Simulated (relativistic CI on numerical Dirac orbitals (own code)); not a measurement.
## Energy levels of Ts C

Calculated at this level of theory: Dirac-Coulomb-Breit CI, orbitals from a KLI potential per configuration, model QED (radiative potential, 1s self-energy scaled to tabulated hydrogen-like ionisation energies up to Z = 110 and extrapolated), unscaled Slater integrals (own radial code, finite nucleus).

CI space (outside the closed core [Ne]): 3s²3p⁶, 3s²3p⁵3d, 3s3p⁶3d, 3s²3p⁵4s, 3s²3p⁵4p, 3s²3p⁵4d, 3s²3p⁵4f, 3s3p⁶4s, 3s3p⁶4p, 3s²3p⁵5s, 3s²3p⁵5p, 3s3p⁶4d, 3p⁶3d4p, 3s3p⁶4f, 3s²3p⁵5d, 3s²3p⁵5f, 3s²3p⁵5g, 3s²3p⁵6s, 3s²3p⁵6p, 3s²3p⁵6d, 3s3p⁶5s, 3s3p⁶5p, 3p⁶3d², 3p⁵3d³, 3p⁵3d²4s, 3p⁵3d²4p, 3p⁵3d²4d, 3p⁵3d²4f, 3p⁶3d4s, 3p⁵3d4s², 3p⁵3d4s4p, 3p⁵3d4s4d, 3p⁵3d4s4f. Double excitations out of closed p, d and f shells are left out; levels of such configurations are missing from the list, as are those of other unlisted configurations, and high levels can miss mixing partners. These lack a partner that the ground configuration has and come out too high: 3s²3p⁵5s, 3s²3p⁵5p, 3s²3p⁵5d, 3s²3p⁵5f, 3s²3p⁵5g.

| No. | Configuration | Term | J | E (eV) | % | Lifetime (s) | jj configuration (%) |
| --- | --- | --- | --- | --- | --- | --- | --- |
| 1 | 3s²3p⁶ | ¹S | 0 | 0.00 | 100 |  | closed (100) |
| 2 | 3s²3p⁵3d | ³P° | 0 | 438.77 | 100 |  | 3p3/2^3 3d3/2 (100) |
| 3 | 3s²3p⁵3d | ³P° | 1 | 461.42 | 58 | 2.00e-11 | 3p3/2^3 3d3/2 (100) |
| 4 | 3s²3p⁵3d | ³F° | 3 | 461.46 | 54 | 1.05e-01 | 3p3/2^3 3d3/2 (100) |
| 5 | 3s²3p⁵3d | ³D° | 2 | 471.19 | 53 | 1.19e-04 | 3p3/2^3 3d3/2 (100) |
| 6 | 3s²3p⁵3d | ³F° | 4 | 1093.07 | 100 | 7.25e-10 | 3p3/2^3 3d5/2 (100) |
| 7 | 3s²3p⁵3d | ¹D° | 2 | 1104.94 | 47 | 6.84e-10 | 3p3/2^3 3d5/2 (100) |
| 8 | 3s²3p⁵3d | ³D° | 3 | 1123.98 | 71 | 6.57e-10 | 3p3/2^3 3d5/2 (100) |
| 9 | 3s²3p⁵3d | ¹P° | 1 | 1176.45 | 60 | 8.28e-14 | 3p3/2^3 3d5/2 (100) |
| 10 | 3s²3p⁵3d | ³F° | 2 | 4245.87 | 74 | 1.95e-12 | 3p1/2 3p3/2^4 3d3/2 (100) |
| 11 | 3s²3p⁵3d | ³D° | 1 | 4319.98 | 49 | 3.34e-15 | 3p1/2 3p3/2^4 3d3/2 (100) |
| 12 | 3s3p⁶3d | ³D | 1 | 4677.33 | 100 | 2.02e-15 | 3s 3d3/2 (100) |
| 13 | 3s3p⁶3d | ³D | 2 | 4691.97 | 63 | 1.99e-15 | 3s 3d3/2 (100) |
| 14 | 3s²3p⁵3d | ³P° | 2 | 4897.75 | 47 | 1.92e-12 | 3p1/2 3p3/2^4 3d5/2 (100) |
| 15 | 3s²3p⁵3d | ³F° | 3 | 4905.80 | 44 | 1.93e-12 | 3p1/2 3p3/2^4 3d5/2 (100) |
| 16 | 3s3p⁶3d | ³D | 3 | 5321.43 | 100 | 2.00e-15 | 3s 3d5/2 (100) |
| 17 | 3s3p⁶3d | ¹D | 2 | 5350.75 | 63 | 2.00e-15 | 3s 3d5/2 (100) |
| 18 | 3s²3p⁵4s | ³P° | 2 | 6124.64 | 100 | 8.97e-13 | 3p3/2^3 4s (100) |
| 19 | 3s²3p⁵4s | ¹P° | 1 | 6133.16 | 67 | 2.61e-15 | 3p3/2^3 4s (100) |
| 20 | 3s²3p⁵4p | ³P | 1 | 6289.68 | 50 | 4.44e-15 | 3p3/2^3 4p1/2 (100) |
| 21 | 3s²3p⁵4p | ³D | 2 | 6292.03 | 50 | 4.45e-15 | 3p3/2^3 4p1/2 (100) |
| 22 | 3s²3p⁵4p | ³D | 3 | 7767.88 | 100 | 7.00e-15 | 3p3/2^3 4p3/2 (100) |
| 23 | 3s²3p⁵4p | ¹P | 1 | 7768.07 | 56 | 6.98e-15 | 3p3/2^3 4p3/2 (100) |
| 24 | 3s²3p⁵4p | ³P | 2 | 7779.30 | 67 | 6.81e-15 | 3p3/2^3 4p3/2 (100) |
| 25 | 3s²3p⁵4p | ¹S | 0 | 7819.66 | 65 | 7.40e-15 | 3p3/2^3 4p3/2 (100) |
| 26 | 3s²3p⁵4d | ³P° | 0 | 7971.54 | 100 | 1.81e-14 | 3p3/2^3 4d3/2 (100) |
| 27 | 3s²3p⁵4d | ³F° | 3 | 7980.14 | 53 | 1.77e-14 | 3p3/2^3 4d3/2 (100) |
| 28 | 3s²3p⁵4d | ³P° | 1 | 7980.14 | 56 | 4.44e-15 | 3p3/2^3 4d3/2 (100) |
| 29 | 3s²3p⁵4d | ³D° | 2 | 7987.89 | 54 | 1.74e-14 | 3p3/2^3 4d3/2 (100) |
| 30 | 3s²3p⁵4d | ³F° | 4 | 8240.80 | 100 | 3.14e-13 | 3p3/2^3 4d5/2 (100) |

Energies count from the lowest computed level; ° marks odd parity; lifetimes are radiative, by E1, M1, E2, M2, E3 decay to levels of this space only; some are left blank where a channel outside the calculation adds to the decay or the decay crosses a small, uncertain gap. Filled j subshells are mostly left out of the jj labels.

The mean weight of the leading LS term, summed over parents, in these 30 levels is 70 %, and that of the leading jj configuration (from the same eigenvectors) 100 %, so jj coupling describes them better and the LS labels are nominal.

At this charge energies of transitions that change n are usually good to better than 1 %, and those within a shell (Δn = 0) to a few per cent.

LS names give the leading component of a level, which can be under half, so a name can repeat, a term be missing and a line seem to break the LS rules.

Time and hardware: the calculation behind this needed 4.3 s of wall time on one thread of Arm Neoverse V2. The host was shared with other jobs, which can slow a run.
